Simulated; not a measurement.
Charge is removed step by step from the 5s1/2 level of the lutetium ion Lu2+, starting from [Xe] 4f14 6s1. All-electron calculation, Dirac Kohn-Sham, LDA (Slater exchange, Perdew-Wang correlation), spin-unpolarised, spherical densities, point nucleus. Program: a radial shooting solver on a logarithmic mesh with Libxc functionals. At the starting occupation the eigenvalue is -78.537 eV. Estimate the energy to remove one whole electron from this level, the eigenvalue at the end, and how far E(n) bends from a straight line.

Answer. Delta-SCF 86.480 eV; final eigenvalue -94.581 eV; the deviation from the straight line is -2.006 eV at 0.5 electron removed, the largest on the grid computed. Slater's transition state (half an electron removed) gives 86.440 eV. Integrating minus the eigenvalue over the occupation (Janak's theorem) gives 86.480 eV. The mean slope of the eigenvalue, de/dn, is 16.0 eV per electron.

Time and hardware: 9 timed runs behind this took 0.16 to 0.17 s of wall time each (median 0.17 s), on one thread (processor not recorded).
